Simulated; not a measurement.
The numbers below are computed, except where a source is named.
Ionisation ladder of protactinium, from Pa66+ to Pa87+. Each ion is in the ground configuration listed by NIST, and IE = E(next ion) - E(this ion). Code: a radial shooting solver on a logarithmic mesh with Libxc functionals. Model: Dirac Kohn-Sham, PBE, spin-unpolarised, spherical densities, point nucleus; open shells are shared between the two j in proportion to 2j + 1.

| species | configuration | E (hartree) | IE, Delta-SCF (eV) | -e(HOMO) (eV) | HOMO | <r> HOMO (bohr) | IE, NIST (eV) | kind | error (eV) |
|---|---|---|---|---|---|---|---|---|---|
| Pa66+ | [Ar] 3d7 | -22986.5203 | 7775.4 | 7611.5 | 3d5/2 | 0.135 | 7690 | theory | +85.4 |
| Pa67+ | [Ar] 3d6 | -22700.7786 | 7950.6 | 7784.8 | 3d5/2 | 0.134 | 7870 | theory | +80.6 |
| Pa68+ | [Ar] 3d5 | -22408.5986 | 8127.2 | 7959.5 | 3d5/2 | 0.133 | 8040 | theory | +87.2 |
| Pa69+ | [Ar] 3d4 | -22109.9290 | 8305.2 | 8135.6 | 3d5/2 | 0.132 | 8410 | theory | -104.8 |
| Pa70+ | [Ar] 3d3 | -21804.7196 | 8484.5 | 8313.0 | 3d5/2 | 0.132 | 8590 | theory | -105.5 |
| Pa71+ | [Ar] 3d2 | -21492.9218 | 8665.0 | 8491.7 | 3d5/2 | 0.131 | 8780 | theory | -115.0 |
| Pa72+ | [Ar] 3d1 | -21174.4886 | 8846.8 | 8671.7 | 3d5/2 | 0.130 | 8960 | theory | -113.2 |
| Pa73+ | [Ar] | -20849.3748 | 9810.6 | 9402.8 | 3p3/2 | 0.147 | 9460 | theory | +350.6 |
| Pa74+ | [Ne] 3s2 3p5 | -20488.8405 | 9975.3 | 9564.3 | 3p3/2 | 0.146 | 9620 | theory | +355.3 |
| Pa75+ | [Ne] 3s2 3p4 | -20122.2541 | 10140.4 | 9726.2 | 3p3/2 | 0.146 | 9790 | theory | +350.4 |
| Pa76+ | [Ne] 3s2 3p3 | -19749.6009 | 10305.7 | 9888.4 | 3p3/2 | 0.145 | 9950 | theory | +355.7 |
| Pa77+ | [Ne] 3s2 3p2 | -19370.8724 | 10471.0 | 10050.7 | 3p3/2 | 0.144 | 11100 | theory | -629.0 |
| Pa78+ | [Ne] 3s2 3p1 | -18986.0692 | 10636.0 | 10212.7 | 3p3/2 | 0.144 | 11290 | theory | -654.0 |
| Pa79+ | [Ne] 3s2 | -18595.2047 | 11714.2 | 11632.8 | 3s1/2 | 0.138 | 11660 | theory | +54.2 |
| Pa80+ | [Ne] 3s1 | -18164.7170 | 11877.1 | 11795.4 | 3s1/2 | 0.138 | 11840 | theory | +37.1 |
| Pa81+ | [Ne] | -17728.2405 | 25980 | 24505 | 2p3/2 | 0.0556 | 24660 | theory | +1320.3 |
| Pa82+ | [He] 2s2 2p5 | -16773.4816 | 26432 | 24941 | 2p3/2 | 0.0553 | 25080 | theory | +1352.0 |
| Pa83+ | [He] 2s2 2p4 | -15802.1247 | 26885 | 25379 | 2p3/2 | 0.0550 | 25540 | theory | +1345.4 |
| Pa84+ | [He] 2s2 2p3 | -14814.1038 | 27340 | 25819 | 2p3/2 | 0.0547 | 25970 | theory | +1370.1 |
| Pa85+ | [He] 2s2 2p2 | -13809.3726 | 27795 | 26259 | 2p3/2 | 0.0544 | 30230 | theory | -2434.7 |
| Pa86+ | [He] 2s2 2p1 | -12787.9131 | 28250 | 26699 | 2p3/2 | 0.0541 | 30800 | theory | -2550.2 |
| Pa87+ | [He] 2s2 | -11749.7514 | 31675 | 31472 | 2s1/2 | 0.0553 | 31520 | theory | +154.7 |

Reference values: NIST Atomic Spectra Database (exp. = measured, semi-emp. = semi-empirical, theory = theoretical value adopted there). The ionisation energy per charge of the ion left behind rises most, in proportion, at Pa81+ ([Ne]), from 146.63 to 316.83 eV. Spin polarisation and multiplet splitting are left out, so open shells lie too high by an amount that depends on their filling. Sharing an open shell by 2j + 1 raises it above the true ground level by a part of the spin-orbit splitting, which enters the differences from NIST. Nuclear size, the Breit interaction and QED, all absent here, shift the 1s and 2s values of heavy ions.

Beside tabulated values, note that spin-unpolarised runs miss the spin-polarisation part of the exchange energy of open shells.

Cost: 23 timed runs behind this needed 0.03 to 0.08 s of wall time each (median 0.06 s), on one thread (processor not recorded).
